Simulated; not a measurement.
Values are calculated unless marked as measured or tabulated.
All-electron atom: Lr89+ in [Ne] 3s2 3p2. Level of theory: scalar-relativistic Kohn-Sham, r2SCAN, spin-unpolarised, spherical densities, finite nucleus; meta-GGA in the generalised Kohn-Sham scheme; Fermi nuclear charge, rms radius 5.95 fm (estimated from 0.836 A^(1/3) + 0.57 fm) (a radial shooting solver on a logarithmic mesh with Libxc functionals).

Unscreened Slater integrals over Kohn-Sham orbitals (hartree).

integral,value
"F0(3p,3p)",7.4457
"F2(3p,3p)",3.6833
"F0(3p,3s)",7.5521
"G1(3p,3s)",4.8985
"F0(3p,2p)",9.8737
"F2(3p,2p)",2.5796
"G0(3p,2p)",1.0590
"G2(3p,2p)",1.1716
"F0(3p,2s)",9.7533
"G1(3p,2s)",0.86626
"F0(3s,3s)",7.6840
"F0(3s,2p)",9.9849
"G1(3s,2p)",1.0967
"F0(3s,2s)",9.9395
"G0(3s,2s)",0.89718
"F0(2p,2p)",19.959
"F2(2p,2p)",9.3319
"F0(2p,2s)",19.388
"G1(2p,2s)",11.425
"F0(2s,2s)",19.151

Derived for the open shells (J is the average intra-shell exchange parameter used in DFT+U). 3p: J = F2/5 = 0.7367 hartree.

Run time: the calculation behind this took 4 s of wall time on one thread (processor not recorded).
